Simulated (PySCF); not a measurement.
Bonds: Cu1-C2 1.841 Å, Cu1-C4 1.872 Å, C2-O3 1.127 Å, C4-N5 1.164 Å.

All values are calculated (PySCF): NMR shieldings at B3LYP/pcSseg-1 (pcSseg-2 on Cu)/GIAO, geometry from PBE0-D3(BJ)/def2-SVP. No solvent model, relativity neglected, single conformer.

Scale: $^{13}$C (σ = 179.24 ppm) against TMS; $^{17}$O (σ = 334.04 ppm) against H2O; NH3 for $^{15}$N (σ = 263.54 ppm) (reference shieldings calculated alike).

```
atoms   nucleus  count  δ (ppm)
   C4  $^{13}$C      1        ?
   N5  $^{15}$N      1        ?
   O3  $^{17}$O      1    382.5
   C2  $^{13}$C      1    174.2
```

Question: Estimate the values marked ?.

Answer: 
- C4: 133.6 ppm, carbon bonded to Cu, N
- N5: 364.3 ppm, nitrogen bonded to C

Shifts are as computed, not scaled to solution data. Of 1211 compounds with measured shifts, 218 miss one by over three times the rms of a fit or turn the order of signals round; such compounds aren't used in these exercises. Unscaled 17O shifts of doubly bonded oxygen tend to come out too high, by tens of ppm or more. Experimental scales use liquid or dissolved standards, which lie at an offset from isolated NH3 (liquid NH3: subtract about 20 ppm) and H2O (liquid H2O: subtract about 36 ppm). Unscaled 15N shifts of sp2 nitrogen come out 20 to 40 ppm too high even then.

Time and hardware: the B3LYP/pcSseg-1 Cu:pcSseg-2 NMR shielding run behind this (5 atoms in its input) needed 9.6 s on one thread (processor not recorded).
